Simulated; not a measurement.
The numbers below are computed, except where a source is named.
Species: Db87+. Configuration: [Ar]. Code: a radial shooting solver on a logarithmic mesh with Libxc functionals. Model: scalar-relativistic Kohn-Sham, LDA (Slater exchange, Perdew-Wang correlation), spin-polarised, spherical densities, finite nucleus; Fermi nuclear charge, rms radius 5.96 fm (estimated from 0.836 A^(1/3) + 0.57 fm).

Normalised radial functions P(r) = r R(r), r in bohr:

```
   r/bohr * 2s, o 2p, + 3s (the largest magnitude, 4.78, reaches the edge; | marks zero, & curves that meet)
0.0007295                             o   +   *
 0.000816                             o    +   *
0.0009054                             o    +   *
 0.001005                             o    +    *
 0.001124                             o    +     *
 0.001247                             |o    +    *
 0.001384                             |o    +     *
 0.001535                             |o    +     *
 0.001717                             |o    +      *
 0.001905                             |o     +     *
 0.002114                             |o     +      *
 0.002365                             |o     +      *
 0.002624                             | o    +       *
 0.002911                             | o     +      *
 0.003256                             | o     +      *
 0.003613                             |  o    +      *
 0.004009                             |  o    +      *
 0.004485                             |   o   +      *
 0.004976                             |   o  +       *
 0.005521                             |    o +      *
 0.006176                             |     o+      *
 0.006853                             |     &      *
 0.007604                             |    + o   *
 0.008505                             |   +    o*
 0.009437                             |  +    * o
  0.01047                             | +   *    o
  0.01171                             +  *         o
    0.013                            +*             o
  0.01442                          &  |               o
    0.016                       * +   |                o
   0.0179                   *   +     |                  o
  0.01986                *    +       |                    o
  0.02204            *       +        |                     o
  0.02465         *         +         |                       o
  0.02735      *           +          |                        o
  0.03035    *             +          |                        o
  0.03394   *              +          |                         o
  0.03766  *                +         |                         o
  0.04179  *                  +       |                        o
  0.04674   *                    +    |                       o
  0.05186     *                     + |                     o
  0.05755        *                    | +                 o
  0.06437           *                 |     +          o
  0.07142              *              |         +   o
  0.07925                 *           |           o +
  0.08864                    *        |        o       +
  0.09836                       *     |      o          +
   0.1091                         *   |    o             +
   0.1221                           * |  o              +
   0.1355                            *| o             +
   0.1503                            *|o            +
   0.1668                             *o         +
   0.1865                             &       +
    0.207                             &    +
   0.2297                             &  +
   0.2569                             & +
    0.285                             &+
   0.3163                             &
   0.3538                             &
   0.3925                             &
```

2s: eigenvalue -40069 eV, 1 radial node at r = 0.0130 bohr, <r> = 0.0461 bohr, 90 % of the charge inside 0.0725 bohr. 2p: eigenvalue -33193 eV, 0 radial nodes, <r> = 0.0448 bohr, 90 % of the charge inside 0.0734 bohr. 3s: eigenvalue -15658.9 eV, 2 radial nodes at r = 0.0121, 0.0543 bohr, <r> = 0.115 bohr, 90 % of the charge inside 0.168 bohr.

The run behind this needed 0.1 s of wall time on one thread (processor not recorded).
